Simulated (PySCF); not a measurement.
**How methods differ on the ionisation energy of Np⁸⁵⁺**

Np⁸⁵⁺ [He] 2s2 2p4 (3P) → Np⁸⁶⁺ [He] 2s2 2p3 (4S), as a difference of total energies. All numbers are calculated (PySCF 2.14, the spin-free X2C one-electron Hamiltonian (Gaussian nucleus), in an even-tempered Gaussian basis (18 s from 71 bohr⁻², ratio 2.2; 13 p from 93 bohr⁻², ratio 2.2; 5 d from 360 bohr⁻², ratio 2.4; 5 f from 530 bohr⁻², ratio 2.4; 4 g from 800 bohr⁻², ratio 2.4)). Correlated levels: nothing frozen; virtual orbitals above 40 to 60 times the deepest correlated orbital energy dropped. The calculations carry no spin-orbit coupling.

```csv
method,ionisation energy (eV)
UHF,27957.9
LDA,27945.2
PBE,27962.0
PBE0,27961.4
r2SCAN,27966.4
PBEsol,27953.3
TPSS,27968.5
MP2 (all electrons),27959.9
SCS-MP2 (all electrons),27960.0
```

Spin-orbit coupling is strong in these open shells (close to jj coupling). The scalar numbers leave it out and a first-order estimate fails, so it can dominate the gap to the real levels.

For this ion Breit and QED terms and the two-electron picture change, all absent here, outweigh the differences among the correlated methods.

For comparison: 26770 ± 220 eV (theoretical estimate listed by NIST; NIST Atomic Spectra Database, ionization energies).
